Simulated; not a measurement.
Reactions of `C[SiH2]N[SiH3]`.

Calculated with an electronic-structure code (gas phase, PBE0-D4/def2-TZVP geometries, no zero-point term in ΔE). CCSD(T)/CBS is the MP2 limit (def2-TZVPP, def2-QZVPP) plus CCSD(T) − MP2 in def2-TZVPP, frozen cores. This one scheme is used for every species. Functionals use def2-TZVPP. Elements past krypton have def2 core potentials. For I outer-core shells are correlated without core-valence functions, which leaves a few kJ/mol of doubt a bond. One conformer a species, not always the lowest.

```
                                                                    reaction  CCSD/CBS(def2) (eV)  PBE0-D4 (eV)  ωB97M-V (eV)  MP2/CBS(def2) (eV)
                         `C[SiH2]N[SiH3]` + `OCO` → `C[SiH2]OCO` + `N[SiH3]`                -0.31         -0.27         -0.32               -0.31
                           `C[SiH2]N[SiH3]` + `BC` → `CB[SiH2]C` + `N[SiH3]`                 0.87          0.73          0.87                0.93
         `C[SiH2]N[SiH3]` + `CC[SiH](O)F` → `C[SiH2][SiH](O)F` + `CCN[SiH3]`                 1.52          1.35          1.53                1.61
                       `C[SiH2]N[SiH3]` + `CCI` → `CC([SiH3])I` + `C[SiH2]N`                 0.66          0.62          0.65                0.62
`C[SiH2]N[SiH3]` + `[SiH3][AlH][SH]` → `[SiH3]N[SiH2]S` + `[CH3][AlH][SiH3]`                 0.63          0.61          0.61                0.62
                   `C[SiH2]N[SiH3]` + `S=CCCS` → `C[SiH2]CC=S` + `[SiH3]NCS`                 0.94          0.78          0.87                0.94
           `C[SiH2]N[SiH3]` + `BN/C(C)=C\F` → `C[SiH2]N[SiH2]F` + `BNC(=C)C`                -2.52         -2.32         -2.41               -2.62
             `C[SiH2]N[SiH3]` + `OP[SiH3]` → `OP([SiH3])[SiH3]` + `C[SiH2]N`                 0.43          0.28          0.40                0.41
                    `C[SiH2]N[SiH3]` + `NB(S)S` → `C[SiH](S)N[SiH3]` + `NBS`                -0.23         -0.23         -0.25               -0.23
             `C[SiH2]N[SiH3]` + `CBC(N)C#N` → `N#C[SiH2]N[SiH3]` + `CBC(C)N`                -0.15         -0.03         -0.09               -0.14
```

Question: Give the CCSD(T)/CBS values in the same order. (Best estimate.)

Answer: The calculation gave: -0.30, 0.85, 1.51, 0.63, 0.62, 0.92, -2.50, 0.39, -0.23, -0.15 eV.

Largest T1 diagnostic: 0.015, for `C[SiH2]CC=S`.

Wall times of runs on species here (7 to 15 atoms): PBE0-D4/def2-TZVPP single point (29 runs), 0.6 to 10 s each on 2 to 4 threads, plus one NVIDIA H100 GPU for one of the runs; CCSD(T)/def2-QZVPP single point (4 runs), 3.1 to 49 s each on 2 to 4 threads, plus one NVIDIA H100 GPU for 3 of the runs; PBE0-D4/def2-TZVP relaxation (29 runs), 4 s to 1.7 min each on 2 to 4 threads, plus one NVIDIA H100 GPU for one of the runs; PBE0-D4/def2-TZVP vibrational analysis (15 runs), 15 s to 5 min each on 2 to 4 threads. They ran on various AMD EPYC, Arm Neoverse and Intel Xeon processors (where recorded). Some hosts and some GPUs were shared, and the program was a development build.
